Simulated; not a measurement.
A geometry optimisation was started from the structure below. [Cl4HSi2]+ (intended: bonds 4 Cl–Si, 1 H–Si, 1 Si–Si), all coordinates scaled by 0.88.

```xyz
7

Cl     2.2989    -1.1423    -0.2092
Si     1.1550     0.1295    -0.2642
Si    -0.9190    -0.0412     0.2011
Cl    -1.0158    -0.5487     1.8833
Cl    -1.5872    -1.2260    -0.9162
Cl    -1.5813     1.5655    -0.0657
H      1.6492     1.2631    -0.6292
```
Charge +1, spin multiplicity 1.

### Question
Describe the outcome of relaxing it with B3LYP (VWN5)/def2-TZVP, restricted.

### Answer
After 41 energy evaluations the energy has fallen by 131.1 kcal/mol and the intended bonds are there. The end point (Cs): very flat minimum (lowest mode 6 cm⁻¹; its symmetry is not resolved).

Final geometry:
```xyz
7

Cl     2.3338    -1.1552    -1.2420
Si     1.2787     0.1633    -0.2065
Si    -1.0642    -0.0659     0.2086
Cl    -1.1317    -0.1126     2.2260
Cl    -1.7099    -1.7475    -0.6761
Cl    -1.8142     1.6304    -0.5875
H      2.1073     1.2874     0.2774
```

Bonds are judged by distance (1.2 times the sum of covalent radii, 1.32 for bridging hydrogen, 1.5 where pieces are held stiffly; atoms across a flat four-ring of two O, N, S or halogen bridges, and doubly bridged s-block atoms, are not joined).
